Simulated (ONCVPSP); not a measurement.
**Ac, ONCV: configuration errors across variants**

| Item | Value |
| --- | --- |
| Element | actinium |
| Generator | ONCVPSP 4.0.1 |
| Type | optimised norm-conserving Vanderbilt (ONCV) |
| Functional | PBE |
| Relativity | fully relativistic |
| Frozen core | [Xe] 4f14 5d10 |
| Valence charge | 11 |
| Reference configuration | 6s2 6p6 6d1.5 7s1.5 |
| Partial waves | 6s+7s: rc 2.05 bohr, ncon 3, nbas 8, qcut 4.6 1/bohr, 3 projectors, debl 1 Ha; 6p: rc 3.15 bohr, ncon 3, nbas 8, qcut 4.2 1/bohr, 2 projectors, debl 3.9 Ha; 6d: rc 4.00 bohr, ncon 4, nbas 9, qcut 4.5 1/bohr, 2 projectors, debl 3.5 Ha; f scattering state at 0.12 Ha: rc 3.10 bohr, ncon 3, nbas 6, qcut 3.5 1/bohr, 2 projectors, debl 2.7 Ha |
| Local potential | polynomial inside 1.95 bohr (lpopt 5, dvloc0 -1 Ha) |
| Core correction | Teter function, fcfact 6, rcfact 1.55 |

Open shells are filled in proportion to 2j + 1.

All-electron excitation energies from the reference (eV): (1) 6s2 6p6 6d1 7s2 -0.862; (2) 6s2 6p6 6d1 7s1 5.398; (3) 6s2 6p6 6d1 7s0 16.638; (4) 6s1 6p6 6d1 7s2 44.395.

1 further variants failed, have other tests or too few solved ones, and are left out.

Errors AE − PS in meV (a dash: test not solved or not reliable):

```json
{"change": "base", "(1)": "-2.5", "(2)": "-1.4", "(3)": "-15", "(4)": "-25", "bound ghosts": "none", "GHOST(+) flags above zero": "s, p3/2, f7/2, f5/2"}
{"change": "d: rc 2.82", "(1)": "-2.2", "(2)": "-1.7", "(3)": "-17", "(4)": "-35", "bound ghosts": "none", "GHOST(+) flags above zero": "s, p3/2, f7/2, f5/2"}
{"change": "d: rc 3.2", "(1)": "-2.3", "(2)": "-1.6", "(3)": "-17", "(4)": "-33", "bound ghosts": "none", "GHOST(+) flags above zero": "s, p3/2, f7/2, f5/2"}
{"change": "d: rc 4.42", "(1)": "-3.1", "(2)": "-20", "(3)": "-96", "(4)": "-179", "bound ghosts": "none", "GHOST(+) flags above zero": "s, p3/2, d5/2, f7/2, d3/2, f5/2"}
{"change": "d: rc 4.7", "(1)": "-2.8", "(2)": "-23", "(3)": "-110", "(4)": "-168", "bound ghosts": "none", "GHOST(+) flags above zero": "s, p3/2, d5/2, f7/2, d3/2, f5/2"}
{"change": "d: rc 5.16", "(1)": "-1.1", "(2)": "-19", "(3)": "-103", "(4)": "-158", "bound ghosts": "none", "GHOST(+) flags above zero": "s, p3/2, d5/2, f7/2, d3/2, f5/2"}
```

Question: Give the same row for: d: rc 3.8.

Answer: -2.4, -1.5, -16, -29; bound ghosts: none; GHOST(+) flags above zero: s, p3/2, f7/2, f5/2.

Timing: 7 timed runs behind this needed 7.6 to 8.6 s of wall time each (median 8.1 s), on one thread (processor not recorded).
